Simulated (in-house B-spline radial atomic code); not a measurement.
The outermost shell (largest non-relativistic mean radius) with and without relativity; Dirac values are averaged over j. Computed with a radial B-spline atomic code at the basis-set limit: non-relativistic Hartree-Fock and Dirac-Hartree-Fock, averages of the configuration (point nuclei without relativity, finite nuclei with it).

```json
{"ion": "B", "configuration": "[He] 2s2 2p1", "outermost shell": "2p", "radius non-relativistic (bohr)": "2.2048", "radius Dirac (bohr)": "2.205", "radius change (%)": "0.011121", "level non-relativistic (eV)": "-8.432", "level Dirac (eV)": "-8.4288", "spin-orbit splitting (eV)": "0.0025293"}
{"ion": "O", "configuration": "[He] 2s2 2p4", "outermost shell": "2p", "radius non-relativistic (bohr)": "1.2391", "radius Dirac (bohr)": "1.2391", "radius change (%)": "-0.00099783", "level non-relativistic (eV)": "-16.767", "level Dirac (eV)": "-16.758", "spin-orbit splitting (eV)": "0.039202"}
{"ion": "Ar", "configuration": "[Ne] 3s2 3p6", "outermost shell": "3p", "radius non-relativistic (bohr)": "1.663", "radius Dirac (bohr)": "1.6621", "radius change (%)": "-0.049254", "level non-relativistic (eV)": "-16.082", "level Dirac (eV)": "-16.064", "spin-orbit splitting (eV)": "0.20594"}
{"ion": "Ti", "configuration": "[Ar] 3d2 4s2", "outermost shell": "4s", "radius non-relativistic (bohr)": "3.7662", "radius Dirac (bohr)": "3.741", "radius change (%)": "-0.6681", "level non-relativistic (eV)": "-6.038", "level Dirac (eV)": "-6.0857", "spin-orbit splitting (eV)": "-"}
{"ion": "V", "configuration": "[Ar] 3d3 4s2", "outermost shell": "4s", "radius non-relativistic (bohr)": "3.6068", "radius Dirac (bohr)": "3.5785", "radius change (%)": "-0.78238", "level non-relativistic (eV)": "-6.325", "level Dirac (eV)": "-6.3832", "spin-orbit splitting (eV)": "-"}
{"ion": "Fe", "configuration": "[Ar] 3d6 4s2", "outermost shell": "4s", "radius non-relativistic (bohr)": "3.2416", "radius Dirac (bohr)": "3.2046", "radius change (%)": "-1.1414", "level non-relativistic (eV)": "-7.078", "level Dirac (eV)": "-7.1761", "spin-orbit splitting (eV)": "-"}
{"ion": "Rh", "configuration": "[Kr] 4d8 5s1", "outermost shell": "5s", "radius non-relativistic (bohr)": "3.7952", "radius Dirac (bohr)": "3.6068", "radius change (%)": "-4.9635", "level non-relativistic (eV)": "-5.803", "level Dirac (eV)": "-6.2079", "spin-orbit splitting (eV)": "-"}
{"ion": "I", "configuration": "[Kr] 4d10 5s2 5p5", "outermost shell": "5p", "radius non-relativistic (bohr)": "2.5018", "radius Dirac (bohr)": "2.4782", "radius change (%)": "-0.942", "level non-relativistic (eV)": "-10.971", "level Dirac (eV)": "-10.959", "spin-orbit splitting (eV)": "1.139"}
{"ion": "Pr", "configuration": "[Xe] 4f3 6s2", "outermost shell": "6s", "radius non-relativistic (bohr)": "5.0466", "radius Dirac (bohr)": "4.8342", "radius change (%)": "-4.2097", "level non-relativistic (eV)": "-4.466", "level Dirac (eV)": "-4.6737", "spin-orbit splitting (eV)": "-"}
{"ion": "Gd", "configuration": "[Xe] 4f7 5d1 6s2", "outermost shell": "6s", "radius non-relativistic (bohr)": "4.554", "radius Dirac (bohr)": "4.276", "radius change (%)": "-6.1046", "level non-relativistic (eV)": "-5.033", "level Dirac (eV)": "-5.4374", "spin-orbit splitting (eV)": "-"}
{"ion": "Yb", "configuration": "[Xe] 4f14 6s2", "outermost shell": "6s", "radius non-relativistic (bohr)": "4.5396", "radius Dirac (bohr)": "4.2311", "radius change (%)": "-6.7947", "level non-relativistic (eV)": "-4.965", "level Dirac (eV)": "-5.3474", "spin-orbit splitting (eV)": "-"}
{"ion": "Fm", "configuration": "[Rn] 5f12 7s2", "outermost shell": "7s", "radius non-relativistic (bohr)": "4.9327", "radius Dirac (bohr)": "4.1322", "radius change (%)": "-16.228", "level non-relativistic (eV)": "-4.575", "level Dirac (eV)": "-5.5498", "spin-orbit splitting (eV)": "-"}
```

Run times: 24 timed runs behind this needed 0.03 to 2.6 s of wall time each (median 0.57 s), on one thread (processor not recorded).
